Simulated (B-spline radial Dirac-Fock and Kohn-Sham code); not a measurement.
**Pa⁵⁺: non-radiative channels of the M5 vacancy**

System: protactinium as Pa⁵⁺, 1s2 2s2 2p6 3s2 3p6 3d10 4s2 4p6 4d10 4f14 5s2 5p6 5d10 6s2 6p6.

Input file task.json (cfg lists n, l and occupation; rrms is the nuclear radius in fm):

```json
{"items": [{
  "Z": 91,
  "q": 5,
  "cfg": [[1, 0, 2], [2, 0, 2], [2, 1, 6], [3, 0, 2], [3, 1, 6], [3, 2, 10], [4, 0, 2], [4, 1, 6], [4, 2, 10], [4, 3, 14], [5, 0, 2], [5, 1, 6], [5, 2, 10], [6, 0, 2], [6, 1, 6]],
  "A": 231,
  "rrms": 5.6995,
  "do": ["binding", "quiet", "decay"],
  "holes": ["K", "L1", "L2", "L3", "M1", "M2", "M3", "M4", "M5", "N1", "N2", "N3", "N4", "N5", "N6", "N7"]
}]}
```

Launch: `python xray_run.py task.json out`

These are calculated numbers from a radial B-spline solver; the model is independent-particle radiative and Coulomb Auger rates from relativistic LDA hole-state orbitals, with Dirac-Fock energies. Kinetic energies are configuration averages from the vacuum level; the two-hole energies are estimated from single-hole states.

```
transition  kinetic energy (eV)  width (meV)  share (%)
   M5-N1N5               1233.3          113        3.3
   M5-N2N5               1394.4          115        3.4
   M5-N3N5               1616.4          167        4.9
   M5-N4N5               1873.3          240        7.0
   M5-N5N5               1914.3          265        7.7
   M5-N4N7               2226.8          144        4.2
   M5-N5N6               2257.4          223        6.5
   M5-N5N7               2269.8          362       10.6
   M5-N6N7               2610.3          628       18.3
   M5-N7N7               2621.4          429       12.5
```

The listed channels hold 78 % of the non-radiative rate. Summed by principal shells, of 3.42 eV in all: MNN 85.1 %, MNO 13.3 %, MNP 0.8 %, MOO 0.7 %.
